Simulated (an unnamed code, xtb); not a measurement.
# Two isomers of C3H3FSe

We compare I, `C=CC(F)=[Se]`, a singlet, with II, `F/C=C/C=[Se]`, a singlet. Both are isolated molecules in the gas phase, relaxed with r2SCAN-D4/def2-SVP; the shapes shown needn't be the lowest conformers.

I (Å):

```tsv
atom	x (Å)	y (Å)	z (Å)
C	0.5431	-1.4061	0.6484
C	0.1087	-0.3587	1.3725
C	0.1991	1.0340	0.9562
F	-0.3194	1.8340	1.8955
Se	0.8633	1.7259	-0.5299
H	1.0058	-1.2515	-0.3320
H	0.4418	-2.4267	1.0259
H	-0.3549	-0.5108	2.3546
```

II (Å):

```xyz
8

C    -1.3050   -0.5901    0.8371
C    -0.3676   -0.3881   -0.1162
C    -0.4746    0.7117   -1.0238
F    -1.2302   -1.5986    1.6887
Se    0.6818    1.0920   -2.3183
H    -2.1890    0.0398    0.9934
H     0.4820   -1.0751   -0.1925
H    -1.3553    1.3603   -0.8871
```

Question: Estimate E(II) − E(I) at the level CCSD(T)/def2-SVP + ΔMP2/def2-TZVPP.

Answer: Calculated at CCSD(T)/def2-SVP + ΔMP2/def2-TZVPP: E(II) − E(I) = +11.9 kJ/mol, so structure I lies lower.

How the difference moves with the method:

```tsv
level	geometry	E(II) − E(I) (kJ/mol)	departure from the last row (kJ/mol)	job, with rough time for the two
GFN2-xTB	GFN2-xTB	+7.2	−4.7	optimisation
HF/STO-3G	GFN2-xTB	+30.8	+18.9	single point, 1.4 s
r2SCAN-D4/def2-SVP//GFN2-xTB	GFN2-xTB	+10.6	−1.3	single point, 6.6 s
r2SCAN-D4/def2-SVP	r2SCAN-D4/def2-SVP	+12.4	+0.5	optimisation, 73 s
HF/def2-SVP	r2SCAN-D4/def2-SVP	+8.4	−3.5	part of the CCSD(T) run
MP2/def2-SVP	r2SCAN-D4/def2-SVP	+12.4	+0.5	part of the CCSD(T) run
CCSD(T)/def2-SVP	r2SCAN-D4/def2-SVP	+11.6	−0.3	single point
CCSD(T)/def2-SVP + ΔMP2/def2-TZVPP	r2SCAN-D4/def2-SVP	+11.9		single point, 84 s
```

As drawn, both hold the same kinds of bond in the same numbers.

None of the levels shown reverses the order. The largest departure from CCSD(T)/def2-SVP + ΔMP2/def2-TZVPP is that of HF/STO-3G, 18.9 kJ/mol. The last row adds to CCSD(T) the change of the MP2 difference between the two basis sets, here +0.3 kJ/mol.

With harmonic frequencies from r2SCAN-D4/def2-SVP (ideal gas, rigid rotor, one conformer each, 298.15 K, 1 atm): the zero-point term adds +0.9 kJ/mol; ΔH is +13.0 and ΔG +12.9 kJ/mol.

The correlated steps freeze 13 core orbitals; the filled d shell of Se is correlated, in a basis made for valence electrons. Run with the unnamed code, xtb 6.7.1; the last row on 2 threads of Intel(R) Xeon(R) Processor @ 2.50GHz (Skylake/Cascade Lake) on a shared host.
